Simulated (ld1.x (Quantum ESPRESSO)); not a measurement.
Fe: TM pseudisation with PBEsol, scalar-relativistic reference atom.

- Element: iron (Fe)
- Generator: ld1.x (Quantum ESPRESSO) 7.5
- Type: norm-conserving Troullier–Martins (Kleinman–Bylander form)
- Functional: PBEsol
- Relativity: scalar-relativistic
- Frozen core: [Ar]
- Valence charge: 8
- Reference configuration: 3d6 4s2 4p0
- Partial waves: 4s (bound): rc 2.40 bohr; 4p (bound, empty): rc 3.00 bohr; 3d (bound): rc 1.65 bohr
- Local potential: all-electron potential smoothed inside 1.40 bohr (lloc = -1)
- Core correction: none

All-electron outer shells of the reference configuration (PBEsol, scalar-relativistic, ld1.x):

| shell | level (eV) | outermost node (bohr) | outermost maximum (bohr) |
| --- | --- | --- | --- |
| 3s | -93.77 | 0.33 | 0.70 |
| 3p | -59.92 | 0.30 | 0.72 |
| 3d | -7.53 | – | 0.71 |
| 4s | -5.31 | 1.00 | 2.41 |
| 4p | -1.30 | 1.10 | 3.29 |

**Question.** Does the generator finish with these settings?

**Answer.** Yes, a potential is produced and its reference levels are reproduced.

**Question.** Estimate the cutoffs (Ry, on a coarse ladder) from which the occupation-weighted sum of valence levels, in a spherical-Bessel basis at the reference potential, stays within 10 and 1 mRy of its value at 400 Ry.

**Answer.** 100 Ry and 160 Ry.

**Question.** Does the potential have ghost states?

**Answer.** Ghost state, extra bound levels that the all-electron valence spectrum of the same l lacks: s at -37.1 eV. A true bound ghost makes a file unfit for plane-wave use.

**Question.** Which valence shell sets the plane-wave cutoff?

**Answer.** 3d: its level needs 100 Ry to come within 1 mRy, against 18 Ry for 4s.

**Question.** Tests: 3d6 4s1 4p0; 3d6 4s0 4p0; 3d5 4s0 4p0; 3d6 4s1.5 4p0; 3d6 4s0 4p2; 3d6 4s0 4p1; 3d4 4s0 4p0. Which has the largest error in its energy relative to the reference configuration, and how large is it?

**Answer.** 3d4 4s0 4p0, with -200 meV (all-electron minus pseudo) on +112.10 eV.

Run time: the run behind this took 1.8 s of wall time on one thread (processor not recorded).
